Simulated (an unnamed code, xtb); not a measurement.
One start, two levels: ethylmethylamine (intended: SMILES CCNC), positions of C2 and N3 exchanged.

```xyz
13

C      0.1940    -1.2050     1.4104
C     -0.5816     0.5359    -0.1180
N      0.3959    -0.5219     0.0654
C     -0.4222     1.2430    -1.3696
H     -0.8192    -1.5920     1.4792
H      0.8966    -2.0256     1.5255
H      0.3487    -0.4987     2.2241
H      1.4345    -0.1479    -0.0109
H      0.2460    -1.2452    -0.7433
H     -0.5123     1.1922     0.6564
H     -1.1680     2.0338    -1.4299
H     -0.5909     0.5432    -2.1889
H      0.5785     1.6880    -1.5005
```
Charge 0, spin multiplicity 1.

With GFN2-xTB in xtb the first stationary point (minimum) lies 12.4 kcal/mol below the start; it keeps the bonding that the shown geometry already has, which is not the intended one; point group C1.

What does B3LYP (VWN5)-D3(BJ)/def2-TZVP, restricted in the unnamed code give from the same start?

The same connectivity: the first stationary point (minimum) lies 11.5 kcal/mol below the start; it keeps the bonding that the shown geometry already has, which is not the intended one; point group C1.
Bonds (Å): C1–N3 1.481, C1–H5 1.086, C1–H6 1.091, C1–H7 1.087, C2–N3 1.511, C2–C4 1.510, C2–H10 1.097, N3–H8 1.047, N3–H9 1.018, C4–H11 1.092, C4–H12 1.098, C4–H13 1.117; angles (°): N3–C1–H5 107.4, N3–C1–H6 110.4, N3–C1–H7 108.1, H5–C1–H6 111.8, H5–C1–H7 109.1, H6–C1–H7 110.0, N3–C2–C4 106.2, N3–C2–H10 103.8, C4–C2–H10 109.7, C1–N3–C2 113.0, C1–N3–H8 108.1, C1–N3–H9 108.6, C2–N3–H8 115.6, C2–N3–H9 106.4 (the first ones only). B3LYP (VWN5)-D3(BJ): Another start of this set ends 62.2 kcal/mol lower at this level (the intended structure, SMILES CCNC; C1). Bonds are judged by distance (1.2 times the sum of covalent radii, 1.32 for bridging hydrogen, 1.5 where pieces are held stiffly; atoms across a flat four-ring of two O, N, S or halogen bridges, and doubly bridged s-block atoms, are not joined).
